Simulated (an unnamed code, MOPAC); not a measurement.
Molecule: CH$_{4}$BO$_{3}$, charge 0, multiplicity 2. SMILES: [CH2]OB(O)O

Atoms: C1, O2, B3, O4, O5, H6, H7, H8, H9. Bonds: C1-O2, C1-H6, C1-H7, O2-B3, B3-O4, B3-O5, O4-H8, O5-H9.

Bond lengths (Å) and angles (degrees) optimised at AM1 with MOPAC; PM3 with MOPAC; PM6 with MOPAC; MNDO with MOPAC; PBE/6-31G* with the unnamed code; B3LYP/LANL2DZ with the unnamed code, each started from the B3LYP-D3(BJ)/def2-TZVP structure (unnamed code) of the last column. A row stands for all coordinates that are equal there; 11 of 17 kinds are shown. 6-31G* holds six Cartesian d functions. No wavenumbers were computed at MNDO, PBE/6-31G*, B3LYP/LANL2DZ, so these may be saddle points.

```json
[
 {"coordinate": "C1-O2", "AM1": "1.365", "PM3": "1.341", "PM6": "1.344", "MNDO": "1.344", "PBE/6-31G*": "1.366", "B3LYP/LANL2DZ": "1.387", "B3LYP-D3(BJ)/def2-TZVP": "1.357"},
 {"coordinate": "C1-H6", "AM1": "1.090", "PM3": "1.081", "PM6": "1.068", "MNDO": "1.088", "PBE/6-31G*": "1.090", "B3LYP/LANL2DZ": "1.081", "B3LYP-D3(BJ)/def2-TZVP": "1.077"},
 {"coordinate": "C1-H7", "AM1": "1.086", "PM3": "1.082", "PM6": "1.065", "MNDO": "1.085", "PBE/6-31G*": "1.092", "B3LYP/LANL2DZ": "1.084", "B3LYP-D3(BJ)/def2-TZVP": "1.079"},
 {"coordinate": "O2-B3", "AM1": "1.370", "PM3": "1.392", "PM6": "1.399", "MNDO": "1.375", "PBE/6-31G*": "1.383", "B3LYP/LANL2DZ": "1.380", "B3LYP-D3(BJ)/def2-TZVP": "1.371"},
 {"coordinate": "B3-O4", "AM1": "1.354", "PM3": "1.379", "PM6": "1.375", "MNDO": "1.375", "PBE/6-31G*": "1.385", "B3LYP/LANL2DZ": "1.388", "B3LYP-D3(BJ)/def2-TZVP": "1.373"},
 {"coordinate": "B3-O5", "AM1": "1.351", "PM3": "1.371", "PM6": "1.369", "MNDO": "1.372", "PBE/6-31G*": "1.382", "B3LYP/LANL2DZ": "1.380", "B3LYP-D3(BJ)/def2-TZVP": "1.369"},
 {"coordinate": "O4-H8", "AM1": "0.959", "PM3": "0.945", "PM6": "0.930", "MNDO": "0.943", "PBE/6-31G*": "0.974", "B3LYP/LANL2DZ": "0.970", "B3LYP-D3(BJ)/def2-TZVP": "0.960"},
 {"coordinate": "O5-H9", "AM1": "0.960", "PM3": "0.945", "PM6": "0.932", "MNDO": "0.944", "PBE/6-31G*": "0.973", "B3LYP/LANL2DZ": "0.970", "B3LYP-D3(BJ)/def2-TZVP": "0.959"},
 {"coordinate": "C1-O2-B3", "AM1": "117.8", "PM3": "121.7", "PM6": "118.3", "MNDO": "127.5", "PBE/6-31G*": "122.6", "B3LYP/LANL2DZ": "126.5", "B3LYP-D3(BJ)/def2-TZVP": "123.7"},
 {"coordinate": "O2-B3-O4", "AM1": "120.5", "PM3": "123.8", "PM6": "121.0", "MNDO": "120.7", "PBE/6-31G*": "118.8", "B3LYP/LANL2DZ": "117.9", "B3LYP-D3(BJ)/def2-TZVP": "118.9"},
 {"coordinate": "O2-B3-O5", "AM1": "112.9", "PM3": "104.5", "PM6": "115.0", "MNDO": "113.5", "PBE/6-31G*": "114.5", "B3LYP/LANL2DZ": "116.3", "B3LYP-D3(BJ)/def2-TZVP": "115.2"}
]
```

Mean signed difference of all 8 bond lengths from B3LYP-D3(BJ)/def2-TZVP: AM1 -0.001 Å, PM3 -0.001 Å, PM6 -0.008 Å, MNDO -0.002 Å, PBE/6-31G* 0.013 Å, B3LYP/LANL2DZ 0.012 Å.
